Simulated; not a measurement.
All-electron atom: Ac III in [Rn] 7s0.5 6d0.5 (fractional occupations, a model configuration).

All-electron calculation, Dirac Kohn-Sham, PBE, spin-unpolarised, spherical densities, point nucleus; open shells fill j = l - 1/2 first. Program: a radial shooting solver on a logarithmic mesh with Libxc functionals.

Energy parts (hartree):
part                       energy
total                 -25785.4552
kinetic                31102.7752
electron-nucleus      -66082.8789
Hartree                 9644.8583
exchange-correlation    -450.2099

Orbitals (lengths in bohr, moments of r in powers of bohr):
orbital  occ.  eigenvalue (hartree)   <1/r>  small-component weight
1s1/2       2             -3928.665   116.1                1.18e-01
2s1/2       2             -724.8514   29.12                2.77e-02
2p1/2       2             -698.0393   29.01                2.78e-02
2p3/2       4             -578.5513   21.93                2.38e-02
3s1/2       2             -181.0735   10.62                9.44e-03
3p1/2       2             -168.9385   10.52                9.39e-03
3p3/2       4             -141.6529   8.649                8.21e-03
3d3/2       4             -122.2739   8.552                8.11e-03
3d5/2       6             -116.6482   8.163                7.81e-03
4s1/2       2             -45.34770   4.541                3.37e-03
4p1/2       2             -39.94498   4.427                3.27e-03
4p3/2       4             -32.95573   3.785                2.82e-03
4d3/2       4             -24.30291   3.600                2.61e-03
4d5/2       6             -23.00799   3.464                2.50e-03
4f5/2       6             -11.67052   3.180                2.16e-03
4f7/2       8             -11.34439   3.129                2.11e-03
5s1/2       2             -10.09978   1.982                1.04e-03
5p1/2       2              -8.06952   1.868                9.45e-04
5p3/2       4              -6.50219   1.633                7.96e-04
5d3/2       4              -3.55008   1.403                6.11e-04
5d5/2       6              -3.32320   1.353                5.79e-04
6s1/2       2              -1.96550  0.8271                2.43e-04
6p1/2       2              -1.40075  0.7284                1.92e-04
6p3/2       4              -1.14899  0.6372                1.53e-04
7s1/2     0.5              -0.52318  0.3394                4.89e-05
6d3/2     0.5              -0.51782  0.4396                7.38e-05
6d5/2       0              -0.49723  0.4239                6.91e-05
7p1/2       0              -0.39443  0.2871                3.58e-05
7p3/2       0              -0.35372  0.2607                3.06e-05

The highest occupied level is 6d3/2 at -14.091 eV. The density falls to 0.001 e/bohr^3 at r = 4.35 bohr.

The run behind this needed 0.42 s on one thread (processor not recorded).
